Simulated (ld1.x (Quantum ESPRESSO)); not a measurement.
## Varying the TM potential for polonium

Base potential:

```
Element                 : polonium
Generator               : ld1.x (Quantum ESPRESSO) 7.5
Type                    : norm-conserving Troullier–Martins (Kleinman–Bylander form)
Functional              : PBEsol
Relativity              : scalar-relativistic
Frozen core             : [Xe] 4f14 5d10
Valence charge          : 6
Reference configuration : 6s2 6p4
Partial waves           : 6p (bound): rc 1.90 bohr; 6d channel at 0.1 Ry: rc 1.80 bohr; 6s (bound): rc 1.45 bohr
Local potential         : the s channel
Core correction         : none
```

All-electron outer shells of the reference configuration (PBEsol, scalar-relativistic, ld1.x):

```
shell  level (eV)  outermost node (bohr)  outermost maximum (bohr)
   5p     -106.14                   0.47                      0.83
   5d      -33.20                   0.50                      0.99
   6s      -16.97                   0.96                      1.79
   6p       -5.65                   1.11                      2.30
```

Cutoffs, loose and tight: the cutoffs (Ry, on a coarse ladder) from which the occupation-weighted sum of valence levels, in a spherical-Bessel basis at the reference potential, stays within 10 and 1 mRy of its value at 400 Ry. They do not see the model core or the augmentation charge, which bear on the density cutoff. Test errors are all-electron minus pseudo excitation energies from the reference, over the configurations 6s2 6p3; 6s2 6p2; 6s2 6p1; 6s1 6p4; 6s2 6p0; 6s1 6p5; 6s0 6p6. A dash means not determined; rows that change the core or the reference have their own tests.

A true bound ghost makes a file unfit for plane-wave use even where its test errors are small: the radial tests pick states by their node count and pass the ghost by.

| change | outcome | cutoff, loose | cutoff, tight | bound ghosts | largest test error (meV) |
| --- | --- | --- | --- | --- | --- |
| base | generated | 60 Ry | 160 Ry | d | +75 |
| wave 6p (bound): rc 1.90 bohr becomes 6p (bound): rc 2.48 bohr | generated | 60 Ry | 160 Ry | d | +70 |
| reference 6s1 6p5 | generated | 50 Ry | 120 Ry | d | +37 |
| type PAW; waves now 6s (bound): rcut 1.25, rcutus 1.45 bohr; 6s channel at 2.5 Ry: rcut 1.25, rcutus 1.45 bohr; 6p (bound): rcut 1.65, rcutus 1.90 bohr; 6p channel at 0.45 Ry: rcut 1.65, rcutus 1.90 bohr; 6d channel at 0.1 Ry: rc 1.80 bohr; local potential the d channel; core correction a·sin(br)/r model core, default radius (ld1.x builds one for every PAW set, though the input has nlcc=.false.); augmentation PSQ, inside the norm-conserving radii | failed: new_paw_hamiltonian: negative rho | – | – | – | – |

(1) What comes out with this change to the base: core [Kr] 4d10 4f14 5s2, valence charge 22; reference 5p6 5d10 6s2 6p4; waves now 5p (bound): rc 1.20 bohr; 5d (bound): rc 1.25 bohr; 5f channel at -0.05 Ry: rc 1.45 bohr; 6s (bound): rc 1.35 bohr?

(2) What comes out with this change to the base: local potential the p channel?

(3) What comes out with this change to the base: functional PBE?

## Answers

(1) outcome: generated, misses its reference levels by 1.25 eV; cutoff, loose: 160 Ry; cutoff, tight: 230 Ry; bound ghosts: none; largest test error (meV): +7108.

(2) outcome: generated; cutoff, loose: 60 Ry; cutoff, tight: 160 Ry; bound ghosts: d; largest test error (meV): +246.

(3) outcome: generated; cutoff, loose: 60 Ry; cutoff, tight: 160 Ry; bound ghosts: d; largest test error (meV): +126.

Run times: 7 timed runs behind this (1 unconverged or failed) lasted 0.16 to 4.9 s of wall time each (median 2.9 s), on one thread (processor not recorded).
